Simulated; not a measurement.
Question: Hs12+, configuration [Rn] 5f10. All-electron calculation, scalar-relativistic Kohn-Sham, LDA (Slater exchange, Perdew-Wang correlation), spin-polarised, spherical densities, finite nucleus; open shells are filled with parallel spins first (spin-orbit coupling, left out, can overturn this in heavy ions); Fermi nuclear charge, rms radius 5.97 fm (estimated from 0.836 A^(1/3) + 0.57 fm). Program: a radial shooting solver on a logarithmic mesh with Libxc functionals. Some entries of the table are withheld. Estimate them.

| orbital | occ. | eigenvalue (hartree) | <r^2> (bohr^2) |
|---|---|---|---|
| 1s down | 1 | -6402.540 | 0.0001600 |
| 1s up | 1 | -6402.540 | 0.0001600 |
| 2s up | 1 | -1286.831 | 0.002337 |
| 2s down | 1 | -1286.829 | 0.002337 |
| 2p up | 3 | -993.9521 | 0.002342 |
| 2p down | 3 | -993.9492 | 0.002341 |
| 3s up | 1 | -347.2367 | 0.01513 |
| 3s down | 1 | -347.1995 | 0.01512 |
| 3p up | 3 | -268.6381 | 0.01765 |
| 3p down | 3 | -268.5978 | 0.01765 |
| 3d up | 5 | -217.0070 | 0.01498 |
| 3d down | 5 | -216.9733 | 0.01498 |
| 4s up | 1 | -102.7545 | 0.06775 |
| 4s down | 1 | -102.7269 | 0.06775 |
| 4p up | 3 | -77.25404 | 0.08399 |
| 4p down | 3 | -77.22839 | 0.08397 |
| 4d up | 5 | -57.59628 | 0.09050 |
| 4d down | 5 | -57.56783 | 0.09045 |
| 4f up | 7 | -38.79454 | 0.08265 |
| 4f down | 7 | -38.75575 | 0.08259 |
| 5s up | 1 | -31.52596 | 0.2634 |
| 5s down | 1 | -31.42424 | 0.2630 |
| 5p up | 3 | -23.04321 | 0.3461 |
| 5p down | 3 | -22.92327 | 0.3457 |
| 5d up | 5 | -15.91905 | 0.4415 |
| 5d down | 5 | -15.79342 | 0.4417 |
| 6s up | 1 | -11.10582 | 1.025 |
| 6s down | 1 | -11.01896 | 1.032 |
| 5f up | 7 | -9.25726 | 0.6248 |
| 5f down | 3 | -9.13735 | 0.6292 |
| 6p up | 3 | -8.55467 | 1.421 |
| 6p down | 3 | -8.49403 | 1.434 |
| 6d up | 0 | -6.30079 | (1) |
| 6d down | 0 | -6.26287 | (2) |
| 7s up | 0 | -5.46800 | 3.366 |
| 7s down | 0 | -5.44705 | 3.387 |

Answer: 
(1) 6d up <r^2> (bohr^2): 2.028
(2) 6d down <r^2> (bohr^2): 2.049

The run behind this took 0.37 s (wall time) on one thread (processor not recorded).
